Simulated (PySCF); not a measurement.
The same groups moved round the core (azulene cyano). Isolated molecules, 0 K electronic values unless said otherwise. Strings in code marks are SMILES.

The S1 excitation (TDA) from two functionals at the same geometries (B3LYP-D3(BJ)/def2-SVP), both in PySCF: PBE-D3(BJ)/def2-TZVP and B3LYP-D3(BJ)/def2-TZVP. B3LYP has the VWN-RPA correlation part, as in Gaussian. Excitations are Tamm–Dancoff values on a coarser integration grid. The basis has no diffuse functions, so Rydberg states are missing or too high.

| species | PBE-D3(BJ)/def2-TZVP (eV) | B3LYP-D3(BJ)/def2-TZVP (eV) |
|---|---|---|
| `C(#N)c1cc2-c(ccccc2)c1` | 2.27 | 2.37 |
| `c1cc(C#N)ccc2-c1ccc2` | 2.16 | 2.24 |
| `c1ccccc2-c1ccc2C#N` | 2.29 | 2.44 |
| `N#Cc1cccc2cccc-2c1` | 2.35 | 2.44 |
| `c12cccc-1ccccc2C#N` | 2.15 | 2.23 |

Over these rows, drawn at random from the members with no instability flagged (it was tested for open shells, ions and some series alone), PBE minus B3LYP-D3(BJ): mean -0.10 eV, from -0.15 eV to -0.07 eV.
